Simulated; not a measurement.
Program: an electronic-structure code. Geometries: PBE0-D4/def2-TZVP. ΔE: electronic, gas phase. CBS: MP2 limit from def2 TZ/QZ plus the TZ coupled-cluster correction, frozen cores. This one scheme is used for every species. DFT in def2-TZVPP. Each species was taken in one conformer, which may not be the lowest.

Consider the substitution at a C–S bond: `OCS` + `NBF` → `OCNBF` + H₂S.

```csv
species,r2SCAN-D4 energy (Eh)
`OCS`,-513.88526
`NBF`,-181.34026
`OCNBF`,-295.85132
H₂S,-399.37429
```

Work out ΔE.

ΔE = (-295.85132) + (-399.37429) − (-513.88526) − (-181.34026) = -0.00009 Eh = -0.2 kJ/mol. CCSD(T)/CBS gives -0.9 kJ/mol.

Largest T1 diagnostic among the species: 0.012.

Wall-clock times of runs on species here: PBE0-D4/def2-TZVP vibrational analysis (3 runs), 2.9 to 35 s each. They ran on 2 threads of Intel Xeon Platinum 8488C (where recorded). Some shared hosts; development build.
